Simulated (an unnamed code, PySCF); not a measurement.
Energy difference 2 R1 → P1, each structure at its B3LYP-D3(BJ)/def2-TZVP stationary point, reached from a drawn start (curvature not checked).
P1, H6N2 (SMILES N.N) (charge 0, multiplicity 1):
```xyz
8

N     -1.566     0.055    -0.101
H     -2.164    -0.751    -0.248
H     -2.092     0.874    -0.381
H     -0.772    -0.031    -0.729
N      1.566    -0.055     0.101
H      2.164     0.751     0.248
H      2.092    -0.874     0.381
H      0.772     0.031     0.729
```
R1: NH3 (SMILES N), charge 0, multiplicity 1.

P less R. No zero-point or thermal terms. One arrangement of each flexible species, with no search for the lowest. No counterpoise correction.

Cores are frozen in the correlated methods. CBS(a, b) extrapolates the correlation energy as X⁻³ and adds the Hartree–Fock energy of set b.

Codes used: unnamed code; PySCF for the D3/D4 terms. Each number belongs to the level named beside it.

PBE/def2-TZVPPD gives -12.3 kJ/mol for the reaction energy.

### Question
Where do these levels fall relative to PBE: PBE-D3(BJ)/def2-TZVPPD, r2SCAN/def2-TZVPPD, PBE0/def2-TZVPPD, wB97M-V/def2-TZVPPD, B2PLYP/def2-TZVPPD, MP2/CBS(aug-cc-pVTZ, aug-cc-pVQZ), CCSD(T)/CBS(aug-cc-pVTZ, aug-cc-pVQZ).

### Answer
PBE-D3(BJ)/def2-TZVPPD -2.5; r2SCAN/def2-TZVPPD -0.3; PBE0/def2-TZVPPD 0.6; wB97M-V/def2-TZVPPD -0.8; B2PLYP/def2-TZVPPD 1.2; MP2/CBS(aug-cc-pVTZ, aug-cc-pVQZ) -1.0; CCSD(T)/CBS(aug-cc-pVTZ, aug-cc-pVQZ) -0.8 kJ/mol. 2 of 7 lie above PBE; the widest gap is to PBE-D3(BJ)/def2-TZVPPD.
